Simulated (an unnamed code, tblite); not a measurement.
Complexes of Co with 8 d electrons: E(high spin) − E(low spin) (eV) at several levels, gas phase, relaxed structures; the unnamed code, xTB through tblite. Each state is relaxed at the level in the geometry column; the other columns are single points. xTB has no spin-polarisation term. Singlets are spin-restricted. Names give formal oxidation states. The structures are stationary points that may keep the symmetry of their start. Remarks come from the PBE and PBE0 runs and from stability tests at other levels; not every state was tested.

| species | state | geometry | GFN1-xTB | GFN2-xTB | PBE-D4/def2-TZVP | r2SCAN-D4/def2-TZVP | remarks |
| --- | --- | --- | --- | --- | --- | --- | --- |
| Co(CCH)(CO)4 (C6HCoO4) | triplet − singlet | PBE-D4/def2-SVP | 2.68 | 2.45 | 1.75 | 1.46 | – |
| CoCp(CO)2 (C7H5CoO2) | triplet − singlet | PBE-D4/def2-SVP | 1.87 | 1.95 | 1.32 | 0.99 | – |
| Co(C5H4Br)(CO)2 (C7H4BrCoO2) | triplet − singlet | r2SCAN-D4/def2-SVP | 1.80 | 1.85 | 1.23 | 0.89 | restricted SCF unstable in HF |
| CoBr(CO)4 (CoC4BrO4) | triplet − singlet | PBE0-D4/def2-SVP | 2.29 | 2.00 | 1.21 | 0.80 | – |
| CoCl(CO)4 (CoC4ClO4) | triplet − singlet | r2SCAN-D4/def2-SVP | 2.27 | 2.08 | 1.10 | 0.72 | – |
| Co(C5H4SeMe)(CO)2 (C8H7CoO2Se) | triplet − singlet | PBE-D4/def2-SVP | 1.64 | 1.73 | 1.20 | 0.90 | restricted SCF unstable in HF |
| CoCp(PH3)2 (C5H11CoP2) | triplet − singlet | PBE0-D4/def2-SVP | 0.97 | 0.94 | 0.80 | 0.43 | – |
| Co(GeMe3)(CO)4 (C7H9CoGeO4) | triplet − singlet | r2SCAN-D4/def2-SVP | 2.73 | 2.36 | 2.40 | 2.22 | restricted SCF unstable in HF |

Estimate the column for PBE0-D4/def2-TZVP.

Co(CCH)(CO)4 (C6HCoO4) 1.19; CoCp(CO)2 (C7H5CoO2) 0.66; Co(C5H4Br)(CO)2 (C7H4BrCoO2) 0.53; CoBr(CO)4 (CoC4BrO4) 0.28; CoCl(CO)4 (CoC4ClO4) 0.27; Co(C5H4SeMe)(CO)2 (C8H7CoO2Se) 0.61; CoCp(PH3)2 (C5H11CoP2) -0.01; Co(GeMe3)(CO)4 (C7H9CoGeO4) 1.90.

Over the 8 species that have every level, the mean is 2.03 at GFN1-xTB, 1.92 at GFN2-xTB, 1.38 at PBE-D4/def2-TZVP, 1.05 at r2SCAN-D4/def2-TZVP, 0.68 at PBE0-D4/def2-TZVP.

Time and hardware: PBE0-D4/def2-SVP relaxation in the unnamed code (2 runs, 10 to 19 atoms), 28 to 56 s each on 4 threads. The hosts were shared, so the times are rough. The unnamed code was a development build.
